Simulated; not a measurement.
At, 85 electrons, occupied as [Hg] 6p5.

Calculated with a radial shooting solver on a logarithmic mesh with Libxc functionals: scalar-relativistic Kohn-Sham, exchange-only PBE, spin-unpolarised, spherical densities, point nucleus.

Energy parts (hartree):
part                   energy
total             -22862.7103
kinetic            26143.7888
electron-nucleus  -57315.8996
Hartree             8715.2447
exchange            -405.8442

Orbitals (lengths in bohr, moments of r in powers of bohr; <r^-3> diverges for s and p1/2):
| orbital | occ. | eigenvalue (hartree) | <r> | <r^4> | <1/r> | <r^-3> |
|---|---|---|---|---|---|---|
| 1s | 2 | -3525.931 | 0.01528 | 2.946e-07 | 107.4 | - |
| 2s | 2 | -639.1772 | 0.06427 | 0.00004188 | 25.25 | - |
| 2p | 6 | -543.4103 | 0.05883 | 0.00003569 | 21.86 | 34190 |
| 3s | 2 | -155.9125 | 0.1659 | 0.001493 | 9.346 | - |
| 3p | 6 | -128.7550 | 0.1685 | 0.001698 | 8.373 | 8043 |
| 3d | 10 | -102.3795 | 0.1528 | 0.001304 | 7.834 | 952.6 |
| 4s | 2 | -36.68131 | 0.3632 | 0.03180 | 4.043 | - |
| 4p | 6 | -27.79149 | 0.3885 | 0.04311 | 3.612 | 2019 |
| 4d | 10 | -17.91128 | 0.4064 | 0.05658 | 3.255 | 213.6 |
| 4f | 14 | -7.10155 | 0.4178 | 0.08096 | 2.883 | 44.99 |
| 5s | 2 | -6.81328 | 0.7884 | 0.6886 | 1.743 | - |
| 5p | 6 | -4.25130 | 0.8952 | 1.189 | 1.498 | 409.6 |
| 5d | 10 | -1.41590 | 1.124 | 3.419 | 1.169 | 30.84 |
| 6s | 2 | -0.67777 | 1.955 | 28.43 | 0.6609 | - |
| 6p | 5 | -0.21336 | 2.681 | 120.8 | 0.4779 | 38.51 |

The highest occupied level is 6p at -5.806 eV. Summed over all electrons, <r^2> = 78.32 bohr^2, which gives a Langevin (diamagnetic) susceptibility term of -62 x 10^-6 cm^3/mol. For comparison, the ionisation energy in NIST's Atomic Spectra Database is 9.318 eV (measured). In exact Kohn-Sham theory the highest level is minus the ionisation energy, but local and semilocal functionals leave it too shallow, through self-interaction and a potential that decays too fast; potentials with the right tail come closer. The density falls to 0.001 e/bohr^3 at r = 4.73 bohr.

Beside tabulated values, note that spin-unpolarised runs miss the spin-polarisation part of the exchange energy of open shells, and scalar-relativistic runs lack spin-orbit coupling.

The run behind this took 0.19 s of wall time on one thread (processor not recorded).
